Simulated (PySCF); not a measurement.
Here is a job for PySCF.
```python
from pyscf import gto, scf

mol = gto.M(
    atom='''
B     1.25460000    0.28220000    0.81690000
H     1.84900000   -0.72330000    1.06550000
H     1.76290000    0.91750000   -0.05490000
H     1.03460000    0.93010000    1.79660000
C    -0.10710000   -1.14110000   -0.83750000
N    -0.21740000   -0.18940000    0.25800000
C    -1.03850000    0.95350000   -0.11320000
H    -1.08970000   -1.47870000   -1.18160000
H     0.41760000   -0.66330000   -1.66360000
H     0.47850000   -1.99910000   -0.51580000
H    -0.63880000   -0.65320000    1.05850000
H    -2.04080000    0.64840000   -0.42920000
H     0.03510000    2.11664000   -1.91192000
H    -1.11440000    1.63410000    0.73130000
''',
    basis='3-21g',
    charge=-1,
    spin=1,
    verbose=4,
)

mf = scf.UHF(mol)
mf.kernel()
mo_i, mo_e, stable_i, stable_e = mf.stability(internal=True, external=True, return_status=True, nroots=6, tol=1e-6)
print('internally stable:', stable_i, ' externally stable:', stable_e)
if not stable_i:
    umf = mf.copy()
    umf.scf_summary = {}
    umf.kernel(umf.make_rdm1(mo_i, mf.mo_occ))
```

**Question.** Estimate the nuclear repulsion energy that HF/3-21G (PySCF) returns for this input.

**Answer.** 133.6703 Eh

**Question.** Estimate the <S^2> that HF/3-21G returns for this input.

**Answer.** 0.762

**Question.** Give the number of basis functions at the level HF/3-21G.

**Answer.** 56

**Question.** What HOMO energy does HF/3-21G give?

**Answer.** -0.42 eV

**Question.** Estimate the total energy that HF/3-21G returns for this input.

**Answer.** -159.6036 Eh

**Question.** Estimate the Mulliken (on the basis functions themselves) charges in atom order that HF/3-21G returns for this input.

**Answer.** B1 0.10, H2 -0.18, H3 -0.07, H4 -0.15, C5 -0.33, N6 -0.79, C7 -0.36, H8 0.16, H9 0.24, H10 0.17, H11 0.31, H12 0.03, H13 -0.22, H14 0.08

These values belong to the state on which the SCF converged, which isn't shown to be the lowest.
